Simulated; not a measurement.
Results of a calculation; reference values are marked as such.
The thorium ion Th84+, configuration [He] 2s2 2p2. Level of theory: Dirac Kohn-Sham, LB94 model potential, spin-unpolarised, spherical densities, finite nucleus; open shells fill j = l - 1/2 first; Fermi nuclear charge, rms radius 5.7848 fm (a radial shooting solver on a logarithmic mesh with Libxc functionals).

Unscreened Slater integrals over Kohn-Sham orbitals (hartree). Large and small components are both included. Empty in this configuration: 2p3/2.

| integral | value |
|---|---|
| F0(2p1/2,2p1/2) | 20.037 |
| F0(2p1/2,2s1/2) | 17.499 |
| G1(2p1/2,2s1/2) | 8.5936 |
| F0(2p1/2,1s1/2) | 28.094 |
| G1(2p1/2,1s1/2) | 4.5687 |
| F0(2p1/2,2p3/2) | 17.955 |
| G2(2p1/2,2p3/2) | 7.4524 |
| F0(2s1/2,2s1/2) | 16.015 |
| F0(2s1/2,1s1/2) | 23.505 |
| G0(2s1/2,1s1/2) | 3.1249 |
| F0(2s1/2,2p3/2) | 16.106 |
| G1(2s1/2,2p3/2) | 9.0768 |
| F0(1s1/2,1s1/2) | 68.215 |
| F0(1s1/2,2p3/2) | 22.457 |
| G1(1s1/2,2p3/2) | 3.7390 |
| F0(2p3/2,2p3/2) | 16.506 |
| F2(2p3/2,2p3/2) | 7.8678 |

The run behind this took 0.03 s (wall time) on one thread (processor not recorded).
